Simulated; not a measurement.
All-electron atom: Po67+ in [Ne] 3s2 3p5 (the NIST ground configuration).

Method: scalar-relativistic Kohn-Sham, PBEsol, spin-polarised, spherical densities, finite nucleus; open shells are filled with parallel spins first (spin-orbit coupling, left out, can overturn this in heavy ions); Fermi nuclear charge, rms radius 5.5628 fm; computed with a radial shooting solver on a logarithmic mesh with Libxc functionals.

Energy parts (eV):
| part | energy |
|---|---|
| total | -460965.40 |
| kinetic | 541049.54 |
| electron-nucleus | -1040679.19 |
| Hartree | 44007.40 |
| exchange-correlation | -5343.16 |

Orbitals (lengths in bohr, moments of r in powers of bohr; r(90%) holds 90 % of the orbital's charge):
| orbital | occ. | eigenvalue (eV) | r(90%) |
|---|---|---|---|
| 1s up | 1 | -98756.00 | 0.0285 |
| 1s down | 1 | -98751.53 | 0.0285 |
| 2s up | 1 | -22225.36 | 0.101 |
| 2s down | 1 | -22222.18 | 0.101 |
| 2p up | 3 | -19788.36 | 0.0961 |
| 2p down | 3 | -19783.97 | 0.0961 |
| 3s up | 1 | -8787.089 | 0.230 |
| 3s down | 1 | -8776.127 | 0.230 |
| 3p up | 3 | -8078.406 | 0.234 |
| 3p down | 2 | -8067.434 | 0.234 |
| 3d up | 0 | -7519.332 | 0.213 |
| 3d down | 0 | -7509.944 | 0.213 |
| 4s up | 0 | -4624.115 | 0.419 |
| 4s down | 0 | -4620.067 | 0.420 |

The highest occupied level is 3p down at -8067.4 eV. For comparison, the ionisation energy in NIST's Atomic Spectra Database is 7950 eV (theoretical). In exact Kohn-Sham theory the highest level is minus the ionisation energy; the functional's error, spin-orbit coupling or QED terms that a run lacks, the filling of open shells and the uncertainty of a tabulated value can all part the two. Summed over all electrons, <r^2> = 0.2369 bohr^2, which gives a Langevin (diamagnetic) susceptibility term of -0.188 x 10^-6 cm^3/mol. Spin moment in Bohr magnetons: 1. The density falls to 0.001 e/bohr^3 at r = 0.50 bohr.

Timing: the calculation behind this took 0.13 s on one thread (processor not recorded).
